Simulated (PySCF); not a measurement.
H$_{2}$S, charge +1, doublet, geometry from GFN2-xTB (a state made from the parent by changing its charge; the spin is typed, not shown lowest), with bond 2-1 at 1.4 times its length. Base run: CASSCF(5,7)/6-31G* (PySCF).

The PySCF input:
```python
from pyscf import gto, scf, mcscf
import numpy

mol = gto.Mole()
mol.atom = '''
    S    -0.000362   -0.002134    0.103903
    H    -0.053717    1.412915   -1.176966
    H     0.044257   -0.974478   -0.851437
'''
mol.basis = '6-31g*'
mol.charge = 1
mol.spin = 1
mol.verbose = 3
mol.build()

mf = scf.ROHF(mol)
mf.kernel()
mc = mcscf.CASSCF(mf, 7, 5)
mc.fix_spin_(ss=0.75)
mc.kernel()
occ = numpy.linalg.eigvalsh(mc.fcisolver.make_rdm1(mc.ci, mc.ncas, mc.nelecas))[::-1]
ss = mc.fcisolver.spin_square(mc.ci, mc.ncas, mc.nelecas)[0]
print('natural occupations', occ.round(4), ' <S^2>', round(ss, 4))
```

The base run was repeated with changes; each row names its change, and settings that it needs were set with it.

| change | ΔE vs base (kcal/mol) | natural occupations | <S^2> of the state |
|---|---|---|---|
| base | 0.000 | 1.97 1.88 1.00 0.12 0.03 0.00 0.00 | 0.75 |
| orbitals = fixed (CASCI) | (withheld) | 1.98 1.90 1.00 0.10 0.01 0.00 0.00 | 0.75 |
| orbitals = fixed (CASCI); correction = SC-NEVPT2 | -43.47 | 1.98 1.90 1.00 0.10 0.01 0.00 0.00 | 0.75 |
| correction = SC-NEVPT2 | -45.92 | 1.97 1.88 1.00 0.12 0.03 0.00 0.00 | 0.75 |
| active space = 9 electrons, 8 orbitals | -4.35 | 2.00 1.99 1.97 1.87 1.00 0.13 0.03 0.01 | 0.75 |
| state_average = 2 states | (withheld) | - | - |
| solver = newton | 0.000 | 1.97 1.88 1.00 0.12 0.03 0.00 0.00 | 0.75 |
| fix_spin_ = off | 0.000 | 1.97 1.88 1.00 0.12 0.03 0.00 0.00 | 0.75 |
| active space = 3 electrons, 3 orbitals | (withheld) | (withheld) | 0.75 |
| conv_tol = 1e-5 | 0.001 | 1.97 1.88 1.00 0.12 0.03 0.00 0.00 | 0.75 |
| active space = 7 electrons, 6 orbitals | 3.90 | 1.99 1.97 1.88 1.00 0.13 0.03 | 0.75 |

Task: What belongs in the gaps?

Result: 
- orbitals = fixed (CASCI), ΔE vs base (kcal/mol): 16.13
- state_average = 2 states, ΔE vs base (kcal/mol): -1.06
- active space = 3 electrons, 3 orbitals, ΔE vs base (kcal/mol): 18.20
- active space = 3 electrons, 3 orbitals, natural occupations: 1.88 1.00 0.12

Active orbitals are taken around the Fermi level unless the row says otherwise; CASSCF can end in different local minima, and two programs can end on different orbitals. State-averaged rows give the lowest state. Here that state lies below the base, so the base run ended in a higher local minimum: state averaging cannot go below the best state-specific solution in the same active space.

Open shells are given as the SCF converged; they aren't shown to be the lowest states, and a large step between rows can be another state.
